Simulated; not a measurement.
Reactions of `SC[SiH2][SeH]`.

Program: an electronic-structure code. Geometries: PBE0-D4/def2-TZVP. ΔE: electronic, gas phase. CBS: MP2 limit from def2 TZ/QZ plus the TZ coupled-cluster correction, frozen cores. This one scheme is used for every species, atoms too. Functionals use def2-TZVPP. Open shells (•) are unrestricted, without spin–orbit coupling. Spin–orbit coupling would lower the free atoms: a little for C, S, Si; clearly for Se. Bonds to Br, Se are less sure, by a few kJ/mol each and by 10 to 20 or more in all where they break to atoms, as the def2 sets lack core-valence functions. Scalar relativity is left out up to krypton. Each species was taken in one conformer, which may not be the lowest.

| reaction | ωB97X-V (kJ/mol) | CCSD(T)/CBS(def2) (kJ/mol) |
| --- | --- | --- |
| `SC[SiH2][SeH]` → `C[Se][SiH2]S` | -75 | -77 |
| `SC[SiH2][SeH]` + `SS` → `SC[SiH2]SS` + H₂Se | 4 | 5 |
| `SC[SiH2][SeH]` + CH₃NH₂ → `[SiH3]CS` + `NC[SeH]` | 103 | 107 |
| `SC[SiH2][SeH]` + H₂S → `SC[SiH2]S` + H₂Se | -3 | -1 |
| `SC[SiH2][SeH]` + HBr → `[SeH][SiH2]Br` + CH₃SH | -98 | -99 |
| `SC[SiH2][SeH]` + H₂O → `O[SiH2]CS` + H₂Se | -40 | -32 |
| `SC[SiH2][SeH]` + `CC(O)S` → `SC[SiH2]S` + `CC(O)[SeH]` | -2 | -3 |
| `SC[SiH2][SeH]` → C• + 6 H• + S• + Se• + Si• | 3153 | 3143 |
| `SC[SiH2][SeH]` + HCl → `ClC[SiH2][SeH]` + H₂S | 10 | 12 |
| `SC[SiH2][SeH]` + `[AlH3]` → `[AlH2][SeH]` + `[SiH3]CS` | -69 | -71 |

Largest T1 diagnostic: 0.012, for Si•.

Wall-clock times of runs on species here (2 to 11 atoms): PBE0-D4/def2-TZVPP single point (21 runs), 0.2 to 4.7 s each; CCSD(T)/def2-TZVPP single point (21 runs), 0.25 s to 6.8 min each. They ran on 2 to 4 threads of various AMD EPYC, Arm Neoverse and Intel Xeon processors (where recorded). Some hosts were shared, and the program was a development build.
